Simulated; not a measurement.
Calculated with an electronic-structure code (gas phase, PBE0-D4/def2-TZVP geometries, no zero-point term in ΔE). CCSD(T)/CBS is the MP2 limit (def2-TZVPP, def2-QZVPP) plus CCSD(T) − MP2 in def2-TZVPP, frozen cores. Functionals use def2-TZVPP. B3LYP here is the variant with VWN-RPA as its local correlation; programs differ in this. HSE06 is defined as in plane-wave codes. One conformer a species, not always the lowest.

Reaction (substitution at a C–Si bond): `C[SiH2][SiH](C)F` + `N[SiH](N)F` → `CN[SiH](N)F` + `C[SiH2][SiH2]F`

`C[SiH2][SiH](C)F`:

Cartesian coordinates in Å:
```
C 1.543 -0.707 -1.920
Si 0.691 -0.934 -0.263
Si -0.616 0.925 0.317
C -1.572 0.693 1.897
F -1.664 1.199 -0.881
H 0.806 -0.552 -2.710
H 2.205 0.161 -1.898
H 2.139 -1.586 -2.175
H 1.701 -1.132 0.818
H -0.172 -2.151 -0.285
H 0.231 2.149 0.416
H -2.190 1.568 2.109
H -2.220 -0.184 1.842
H -0.881 0.552 2.733
```

`N[SiH](N)F`:

Z-matrix (Å, degrees):
```
Si
N 1 1.694
F 1 1.604 2 116.3
N 1 1.699 2 107.9 3 116.0
H 1 1.482 2 106.1 3 -115.6
H 2 1.006 1 121.4 3 85.7
H 2 1.007 1 121.8 3 -68.8
H 4 1.006 1 121.0 2 -157.4
H 4 1.006 1 121.2 2 50.4
```

`CN[SiH](N)F`:

```xyz
12

C     1.757   -0.031   -0.808
N     0.543   -0.497   -0.174
Si   -0.865    0.412    0.058
N    -1.752   -0.305    1.318
F    -1.907    0.439   -1.164
H     2.645   -0.355   -0.257
H     1.764    1.061   -0.823
H     1.854   -0.374   -1.845
H     0.479   -1.499   -0.088
H    -0.428    1.823    0.192
H    -2.751   -0.196    1.371
H    -1.340   -0.478    2.219
```

`C[SiH2][SiH2]F`:

```xyz
11

C    -1.010   -0.471   -1.341
Si    0.660   -0.211   -0.529
Si    0.443    0.575    1.668
F    -0.389    1.954    1.667
H    -1.570    0.466   -1.375
H    -0.890   -0.834   -2.364
H    -1.602   -1.202   -0.786
H     1.480    0.757   -1.311
H     1.420   -1.493   -0.457
H    -0.303   -0.387    2.524
H     1.761    0.846    2.303
```

```
             level  ΔE (kcal/mol)  difference from CCSD(T)/CBS
       LDA (SPW92)           20.9                         -0.8
         revPBE-D4           20.6                         -1.1
           BLYP-D4           20.3                         -1.4
         r2SCAN-D4           22.4                          0.7
            B97M-V           22.4                          0.7
           PBE0-D4           21.3                         -0.4
          B3LYP-D4           20.6                         -1.1
        r2SCANh-D4           22.4                          0.7
        r2SCAN0-D4           22.3                          0.6
          HSE06-D4           21.3                         -0.4
          BHLYP-D4           20.7                         -1.0
      CAM-B3LYP-D4           20.6                         -1.1
           ωB97X-V           20.6                         -1.1
            B2PLYP           21.0                         -0.7
          PBE-QIDH           21.6                         -0.1
               PBE           20.9                         -0.8
            revPBE           20.9                         -0.8
              BLYP           20.1                         -1.6
            r2SCAN           22.4                          0.7
              PBE0           21.2                         -0.5
             B3LYP           20.4                         -1.3
           r2SCANh           22.3                          0.6
           r2SCAN0           22.2                          0.5
             HSE06           21.2                         -0.5
             BHLYP           20.4                         -1.3
         CAM-B3LYP           20.5                         -1.2
           LC-ωPBE           21.5                         -0.2
       HF/def2-SVP           16.6                         -5.1
      MP2/def2-SVP           18.1                         -3.6
     CCSD/def2-SVP           16.6                         -5.1
  CCSD(T)/def2-SVP           16.6                         -5.1
     HF/def2-TZVPP           19.3                         -2.4
SCS-MP2/def2-TZVPP           20.6                         -1.1
   CCSD/def2-TZVPP           20.8                         -0.9
CCSD(T)/def2-TZVPP           21.0                         -0.7
     HF/def2-QZVPP           19.2                         -2.5
    MP2/def2-QZVPP           22.4                          0.7
SCS-MP2/def2-QZVPP           21.0                         -0.7
      HF/CBS(def2)           19.2                         -2.5
    CCSD/CBS(def2)           21.5                         -0.2
       CCSD(T)/CBS           21.7                            0
```

Largest T1 diagnostic among the species: 0.012.

At CCSD(T), def2-SVP lies −5.1 kcal/mol from the extrapolated value and def2-TZVPP −0.7 kcal/mol. In def2-TZVPP, CCSD(T) changes the Hartree–Fock value by +1.7 kcal/mol (the triples alone add +0.2 kcal/mol) and MP2 changes it by +2.8 kcal/mol. Leaving LDA and LC-ωPBE aside and taking each functional with its dispersion term where it has one, the values spread over 2.1 kcal/mol, from BLYP-D4 to B97M-V.

CCSD(T)/CBS has its own doubt, a few kJ/mol and more with outer-core shells, so smaller differences from it don't rank the levels.

Wall-clock times of runs on species here (9 to 14 atoms): BLYP-D4/def2-TZVPP single point (4 runs), 1.1 to 2.2 s each; PBE0-D4/def2-TZVPP single point (4 runs), 1.6 to 3.2 s each; r2SCAN-D4/def2-TZVPP single point (4 runs), 2.2 to 4.7 s each; B3LYP-D4/def2-TZVPP single point (4 runs), 2.4 to 3.9 s each; B97M-V/def2-TZVPP single point (4 runs), 3.7 to 9.5 s each; PBE0-D4/def2-TZVP vibrational analysis (4 runs), 85 s to 1.8 min each. They ran on 2 to 4 threads of various AMD EPYC and Intel Xeon processors (where recorded). Some hosts were shared, and the program was a development build.
